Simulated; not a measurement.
The numbers below are computed, except where a source is named.
Sg VII, configuration [Rn] 5f14.

Code: a radial shooting solver on a logarithmic mesh with Libxc functionals. Model: non-relativistic Kohn-Sham, TPSS, spin-polarised, spherical densities, point nucleus; meta-GGA in the generalised Kohn-Sham scheme; relativity is left out, which matters for an element this heavy.

Energy parts (eV):
part                       energy
total                  -977485.73
kinetic                 977320.17
electron-nucleus      -2312007.39
Hartree                 372075.68
exchange-correlation    -14874.18

Orbitals (lengths in bohr, moments of r in powers of bohr; <r^-3> diverges for s and p1/2):
orbital  occ.  eigenvalue (eV)  <r^-3>   <1/r>      <r>       <r^4>
1s          2        -134945.3       -   105.5  0.01425   1.849e-07
2s          2        -24140.23       -   25.16  0.05932  0.00002828
2p          6        -23463.74   43770   25.21  0.04995  0.00001740
3s          2        -6424.833       -   10.03   0.1461   0.0008701
3p          6        -6084.193   10210   10.01   0.1381   0.0007444
3d         10        -5449.795    1888   9.973   0.1190   0.0004611
4s          2        -1797.820       -   4.679   0.3039     0.01513
4p          6        -1632.497    2828   4.609   0.3013     0.01511
4d         10        -1322.976   489.4   4.478   0.2933     0.01460
4f         14        -888.6352   135.9   4.288   0.2727     0.01235
5s          2        -463.7061       -   2.262   0.6046      0.2307
5p          6        -393.7804   752.6   2.177   0.6222      0.2651
5d         10        -268.1433   114.1   1.991   0.6664      0.3727
5f         14        -112.7337   21.61   1.605   0.8078      0.9983
6s          2        -122.7798       -  0.9969    1.296       4.821
6p          6        -100.9380   136.2  0.9136    1.403       6.754

The highest occupied level is 6p at -100.94 eV. The density falls to 0.001 e/bohr^3 at r = 2.89 bohr. Summed over all electrons, <r^2> = 39.36 bohr^2, which gives a Langevin (diamagnetic) susceptibility term of -31.2 x 10^-6 cm^3/mol. For comparison, the ionisation energy in NIST's Atomic Spectra Database is 109 eV (theoretical). In exact Kohn-Sham theory the highest level is minus the ionisation energy, but local and semilocal functionals leave it too shallow, through self-interaction and a potential that decays too fast; potentials with the right tail come closer. The electron density at the nucleus is 8.639e+05 e/bohr^3. Virial ratio -V/T = 2.00017.

Cost: the calculation behind this needed 0.28 s (wall time) on one thread (processor not recorded).
